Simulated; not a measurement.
`O[SiH2]C(F)F` + SiH₄ → `FC(F)[SiH2][SiH3]` + H₂O  (formal exchange of groups at the Si–O bond)

Program: an electronic-structure code. Geometries: PBE0-D4/def2-TZVP. ΔE: electronic, gas phase. CCSD(T)/CBS adds triple-zeta CCSD(T) − MP2 to the extrapolated MP2 energy (def2 sets, frozen cores). This one scheme is used for every species. DFT in def2-TZVPP. B3LYP here is the variant with VWN-RPA as its local correlation; programs differ in this. One conformer a species, not always the lowest.

Task: Is it downhill or uphill in electronic energy at CCSD(T)/CBS, and by how much? (Best estimate.)

Result: Computed: Uphill: ΔE = +0.90 eV.

Task: What do these levels give: PBE-D4, r2SCAN-D4, PBE0-D4, B3LYP-D4, ωB97M-V, B2PLYP, B3LYP, HF/def2-TZVPP, SCS-MP2/def2-TZVPP, CCSD(T)/def2-TZVPP, HF/def2-QZVPP, MP2/CBS(def2)? (Best estimate.)

Result: Computed: PBE-D4 0.70, r2SCAN-D4 0.89, PBE0-D4 0.76, B3LYP-D4 0.94, ωB97M-V 0.98, B2PLYP 1.01, B3LYP 0.99, HF/def2-TZVPP 1.21, SCS-MP2/def2-TZVPP 1.06, CCSD(T)/def2-TZVPP 0.93, HF/def2-QZVPP 1.22, MP2/CBS(def2) 0.97 eV.

Largest T1 diagnostic among the species: 0.013.

From PBE to PBE0 (25 % exact exchange), in def2-TZVPP and without D4, ΔE moves by +0.06 eV. The D4 term adds −0.06 eV with B3LYP and −0.03 eV with PBE0; it sums over pairs of atoms, weighted by their polarisabilities, and B3LYP, whose exchange is more repulsive, gets the larger term.

Wall-clock times of runs on species here (3 to 11 atoms): PBE0-D4/def2-TZVPP single point (4 runs), 0.2 to 3.4 s each; CCSD(T)/def2-TZVPP single point (4 runs), 0.3 s to 2.9 min each. They ran on 2 to 4 threads of AMD EPYC 9R45 or Arm Neoverse V1 (where recorded). Some hosts were shared, and the program was a development build.
